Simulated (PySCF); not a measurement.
[PySCF 2.14: shieldings: GIAO PBE0/pcSseg-1; GFN2-xTB geometry; one computed conformer; isolated molecule; rapidly exchanging positions averaged; non-relativistic]

Referencing at the same level of theory: TMS for $^{1}$H, $^{13}$C. Shifts are as computed. Against solution values, carbons near 30 ppm lie about +3 ppm off and those near 130 ppm about +5 ppm. Of 1211 compounds with measured shifts, 218 miss one by over three times the rms of a fit or turn the order of signals round; such compounds aren't used in these exercises. OH and NH positions are gas-phase values without hydrogen bonding to other molecules.

**Question.** Order these molecules by the shift of their most shielded carbon, lowest δ first.
A. COC(=O)c1ccccp1
B. C=C1C[C@](C#N)(C(F)F)C1=C
C. CN(C)C/P=C/F
D. C[SiH2]OC(C)=O

**Answer.** D (-3.0 ppm, methyl carbon bonded to Si), B (36.0 ppm, allylic sp3 CH2), C (46.6 ppm, methyl carbon bonded to N), A (53.5 ppm, methyl carbon bonded to O).

**Question.** Order these molecules by the shift of their most shielded carbon-bound hydrogen, lowest δ first.
A. C=C1C[C@](C#N)(C(F)F)C1=C
B. C[SiH2]OC(C)=O
C. CN(C)C/P=C/F
D. COC(=O)c1ccccp1

**Answer.** B (0.45 ppm, hydrogen on a methyl carbon bonded to Si), C (2.41 ppm, hydrogen on a methyl carbon bonded to N), A (3.11 ppm, hydrogen on an allylic sp3 CH2), D (4.14 ppm, hydrogen on a methyl carbon bonded to O).

**Question.** How many $^{13}$C and $^{1}$H signals does each give (equivalence by symmetry and fast rotation, but not about amide C–N or C=N bonds)? `C=CO[Si@H](C)O`, `CN(C)C/P=C/F`, `COC(=O)c1ccccp1`, `C=C1C[C@](C#N)(C(F)F)C1=C`, `C[SiH2]OC(C)=O`

**Answer.** C=CO[Si@H](C)O: 3 C, 6 H; CN(C)C/P=C/F: 3 C, 3 H; COC(=O)c1ccccp1: 7 C, 5 H; C=C1C[C@](C#N)(C(F)F)C1=C: 8 C, 7 H; C[SiH2]OC(C)=O: 3 C, 3 H.

Time and hardware: 5 timed runs behind this (PBE0/pcSseg-1 NMR shielding; inputs of 14 to 18 atoms) took 12 to 64 s of wall time each (median 26 s), on one thread of Intel Xeon 6975P-C (where recorded). Some hosts were shared with other jobs.
